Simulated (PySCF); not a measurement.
Electric field gradients and quadrupole coupling constants

Species: C₄H₁₅N₃Si.
Geometry (GFN2-xTB, Å), atoms numbered from 1 in this order:
```
atom  x, y, z in Å
C1     2.887   -0.920   -0.226
C2     2.742    0.307    0.665
C3     1.275    0.565    1.030
N4     0.479    0.857   -0.132
Si5   -0.999    0.121   -0.580
N6    -0.877   -1.515   -0.021
N7    -2.370    0.914    0.103
C8    -3.728    0.521   -0.178
H9     2.274   -0.799   -1.116
H10    2.556   -1.811    0.303
H11    3.923   -1.059   -0.526
H12    3.137    1.182    0.143
H13    3.317    0.173    1.583
H14    0.857   -0.323    1.503
H15    1.230    1.393    1.755
H16    0.742    1.720   -0.576
H17   -1.135    0.293   -2.033
H18   -0.070   -2.049   -0.300
H19   -1.701   -2.091   -0.080
H20   -2.276    1.288    1.035
H21   -4.066   -0.318    0.443
H22   -3.790    0.217   -1.221
H23   -4.408    1.361   -0.019
```

Field gradients from the PBE0/pcSseg-1 density (PySCF, non-relativistic), principal values in atomic units, ordered |Vxx| ≤ |Vyy| ≤ |Vzz|:

| atom | Vxx | Vyy | Vzz |
| --- | --- | --- | --- |
| N4 | 0.3221 | 0.7190 | -1.0411 |
| N6 | 0.2696 | 0.6293 | -0.8989 |
| N7 | 0.3013 | 0.7444 | -1.0457 |

Task: Find the asymmetry η = (Vxx − Vyy)/Vzz and the couplings χ = eQV/h (234.96 MHz × Q in barn × V in au), with Q(14N) = 0.02044 b.

Result: 
| atom | environment | nucleus | η | χzz (MHz) | χxx (MHz) | χyy (MHz) |
| --- | --- | --- | --- | --- | --- | --- |
| N4 | silicon-bound nitrogen | 14N | 0.38 | -5.00 | 1.55 | 3.45 |
| N6 | silicon-bound nitrogen | 14N | 0.40 | -4.317 | 1.295 | 3.023 |
| N7 | silicon-bound nitrogen | 14N | 0.42 | -5.02 | 1.45 | 3.58 |

The tensor is traceless: Vxx + Vyy + Vzz = 0.

Task: What is Vzz at N7 in SI units (1 au = 9.71736 × 10²¹ V/m²)?

Result: -1.0457 au = -10.161 × 10²¹ V/m².

Task: And the gradient at the other heavy atoms, for which no coupling is worked out here?

Result: 
```json
{"atom": "C1", "environment": "methyl carbon", "Vzz (au)": "0.048", "η": "0.71"}
{"atom": "C2", "environment": "chain CH2 carbon", "Vzz (au)": "-0.030", "η": "0.80"}
{"atom": "C3", "environment": "sp3 carbon bound to nitrogen", "Vzz (au)": "0.231", "η": "0.36"}
{"atom": "Si5", "environment": "SiH silicon", "Vzz (au)": "-0.173", "η": "0.60"}
{"atom": "C8", "environment": "N-methyl carbon", "Vzz (au)": "0.213", "η": "0.09"}
```

Were the hydrogens deuterons (Q(2H) = 0.00286 b), χzz would run from 105 kHz (H17) to 290 kHz (H19, H16 and H18).

The structure is a single GFN2-xTB conformer in the gas phase; no vibrational or solvent corrections. GFN2-xTB bond lengths can be off by several hundredths of an ångström, more for odd bonds, and the gradients follow them. The basis is small and wasn't made for field gradients, so the couplings can be 20 % off.

The run behind these numbers computed NMR shieldings as well. The run took 79 s of wall time on one thread of an Arm Neoverse N1, shared host with 64 logical CPUs at a one-minute load of 61, and the process peaked at 1.0 GiB of memory.
